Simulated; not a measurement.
Values are calculated unless marked as measured or tabulated.
Am I, 95 electrons, occupied as [Rn] 5f7 7s2 (the NIST ground configuration). Code: a radial shooting solver on a logarithmic mesh with Libxc functionals. Model: scalar-relativistic Kohn-Sham, XLYP, spin-polarised, spherical densities, finite nucleus; open shells are filled with parallel spins first (spin-orbit coupling, left out, can overturn this in heavy ions); Fermi nuclear charge, rms radius 5.9048 fm.

Unscreened Slater integrals over Kohn-Sham orbitals (hartree). They are taken over the spin-up orbitals.

integral,value
"F0(5f,5f)",0.69027
"F2(5f,5f)",0.33456
"F4(5f,5f)",0.21579
"F6(5f,5f)",0.15749
"F0(5f,7s)",0.28515
"G3(5f,7s)",0.017727
"F0(5f,6p)",0.57353
"F2(5f,6p)",0.25784
"G2(5f,6p)",0.18096
"G4(5f,6p)",0.13097
"F0(5f,6s)",0.66228
"G3(5f,6s)",0.21393
"F0(7s,7s)",0.22405
"F0(7s,6p)",0.27900
"G1(7s,6p)",0.025706
"F0(7s,6s)",0.28477
"G0(7s,6s)",0.0096550
"F0(6p,6p)",0.51923
"F2(6p,6p)",0.28245
"F0(6p,6s)",0.57123
"G1(6p,6s)",0.35080
"F0(6s,6s)",0.65027

Derived for the open shells (J is the average intra-shell exchange parameter used in DFT+U). 5f: F4/F2 = 0.645, F6/F2 = 0.471, J = (286 F2 + 195 F4 + 250 F6)/6435 = 0.02753 hartree.

Time and hardware: the calculation behind this took 0.38 s of wall time on one thread (processor not recorded).
